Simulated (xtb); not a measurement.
xtb input (GFN1-xTB):

```bash
xtb mol.xyz --gfn 1 --sp --chrg 0 --uhf 1
```
mol.xyz:
```
2

N     -0.00000000    -0.00000000    -1.03778016
S      0.00000000     0.00000000     0.45402882
```

End of the output:

```
         :::::::::::::::::::::::::::::::::::::::::::::::::::::
         ::                     SUMMARY                     ::
         :::::::::::::::::::::::::::::::::::::::::::::::::::::
         :: total energy              -6.756123959619 Eh    ::
         :: gradient norm              0.002928467972 Eh/a0 ::
         :: HOMO-LUMO gap              0.000000000000 eV    ::
         ::.................................................::
         :: SCC energy                -6.788079658992 Eh    ::
         :: -> electrostatic           0.003834412676 Eh    ::
         :: repulsion energy           0.032224686756 Eh    ::
         :: dispersion energy         -0.000268987383 Eh    ::
         :: halogen bond corr.         0.000000000000 Eh    ::
         :: add. restraining           0.000000000000 Eh    ::
         :: total charge              -0.000000000000 e     ::
         :::::::::::::::::::::::::::::::::::::::::::::::::::::

           -------------------------------------------------
          |                Property Printout                |
           -------------------------------------------------

    * Orbital Energies and Occupations

         #    Occupation            Energy/Eh            Energy/eV
      -------------------------------------------------------------
         1        2.0000           -0.9343627             -25.4253
         2        2.0000           -0.7285612             -19.8252
         3        2.0000           -0.5308516             -14.4452
         4        2.0000           -0.5308516             -14.4452
         5        2.0000           -0.5109578             -13.9039
         6        0.5000           -0.3755090             -10.2181 (HOMO)
         7        0.5000           -0.3755090             -10.2181 (LUMO)
         8                         -0.1967887              -5.3549
         9                         -0.0995483              -2.7088
        10                         -0.0995483              -2.7088
        11                         -0.0352450              -0.9591
        12                         -0.0352450              -0.9591
        13                          0.7043508              19.1664
      -------------------------------------------------------------
                  HL-Gap            0.0000000 Eh            0.0000 eV
             Fermi-level           -0.4093712 Eh          -11.1396 eV

  Mulliken/CM5 charges         n(s)   n(p)   n(d)
     1N    -0.12851 -0.22455   1.722  3.406  0.000
     2S     0.12851  0.22455   1.919  3.841  0.112

Wiberg/Mayer (AO) data.
largest (>0.10) Wiberg bond orders for each atom

 ---------------------------------------------------------------------------
Note: The following floating-point exceptions are signalling: IEEE_DENORMAL
normal termination of xtb
     #   Z sym  total        # sym  WBO       # sym  WBO       # sym  WBO
 ---------------------------------------------------------------------------
     1   7 N    2.355 --     2 S    2.355
     2  16 S    2.355 --     1 N    2.355
 ---------------------------------------------------------------------------

Topologies differ in total number of bonds
Writing topology from bond orders to xtbtopo.mol

 dipole moment from electron density (au)
     X       Y       Z
  -0.0000   0.0000   0.7766  total (Debye):    1.974

           -------------------------------------------------
          | TOTAL ENERGY               -6.756123959619 Eh   |
          | GRADIENT NORM               0.002928467972 Eh/α |
          | HOMO-LUMO GAP               0.000000000000 eV   |
           -------------------------------------------------

------------------------------------------------------------------------
------------------------------------------------------------------------
 total:
 SCF:
```
